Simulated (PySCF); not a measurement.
## Nuclear quadrupole coupling in Pd(PH3)(CO)3

Species: Pd(PH3)(CO)3, C₃H₃O₃PPd (singlet state).
Structure used (PBE0-D3(BJ)/def2-SVP), in Å, numbered top down from 1:
```
atom  x, y, z in Å
Pd1   -0.0828   -0.0053   -0.6951
P2     0.2589   -0.0251    1.7027
H3     0.7167    1.1353    2.3846
H4     1.1835   -0.9236    2.3018
H5    -0.8162   -0.3042    2.5900
C6     1.7245    0.0104   -1.4985
O7     2.7537    0.0274   -1.9853
C8    -1.1064    1.6426   -1.0659
O9    -1.7058    2.5831   -1.2953
C10   -1.1103   -1.6463   -1.0856
O11   -1.7178   -2.5798   -1.3226
```

Field gradients from the PBE0/pcSseg-1 (def2-TZVP on Pd) density (PySCF, non-relativistic but for the core potentials past Kr), principal values in atomic units, ordered |Vxx| ≤ |Vyy| ≤ |Vzz|:

```csv
atom,Vxx,Vyy,Vzz
O7,0.1769,0.2164,-0.3933
O9,0.1759,0.2160,-0.3919
O11,0.1746,0.2170,-0.3915
```

Task: Find the asymmetry η = (Vxx − Vyy)/Vzz and the couplings χ = eQV/h (234.96 MHz × Q in barn × V in au), with Q(17O) = −0.0256 b.

Result: 
| atom | environment | nucleus | η | χzz (MHz) | χxx (MHz) | χyy (MHz) |
| --- | --- | --- | --- | --- | --- | --- |
| O7 | oxygen bonded to C | 17O | 0.10 | 2.366 | -1.064 | -1.302 |
| O9 | oxygen bonded to C | 17O | 0.10 | 2.357 | -1.058 | -1.299 |
| O11 | oxygen bonded to C | 17O | 0.11 | 2.355 | -1.050 | -1.305 |

Task: What is Vzz at O11 in SI units (1 au = 9.71736 × 10²¹ V/m²)?

Result: -0.3915 au = -3.805 × 10²¹ V/m².

Task: And the gradient at the other heavy atoms, for which no coupling is worked out here?

Result: 
```
atom                      environment  Vzz (au)     η
  P2  phosphorus bonded to Pd and 3 H    -0.932  0.00
  C6        carbon bonded to O and Pd    -0.810  0.01
  C8        carbon bonded to O and Pd    -0.809  0.01
 C10        carbon bonded to O and Pd    -0.809  0.01
```

Task: What couplings would deuterons (Q(2H) = 0.00286 b) have in place of the hydrogens, at this geometry?

Result: 
```tsv
atom	bonded to	bond length (Å)	Vzz (au)	η	χzz (kHz)
H3	P2	1.422	0.1724	0.07	116
H4	P2	1.422	0.1724	0.07	116
H5	P2	1.422	0.1725	0.07	116
```

Isolated species at its PBE0-D3(BJ)/def2-SVP geometry, gas phase. Atoms past krypton carry effective core potentials; spin–orbit coupling is left out. The basis is small and wasn't made for field gradients, so the couplings can be 20 % off.

The PBE0/pcSseg-1 Pd:def2-TZVP NMR shielding run behind this (11 atoms in its input) needed 95 s on one thread of Intel Xeon at 2.5 GHz, with a peak memory of 1.1 GiB. The host was shared, so the time is rough.
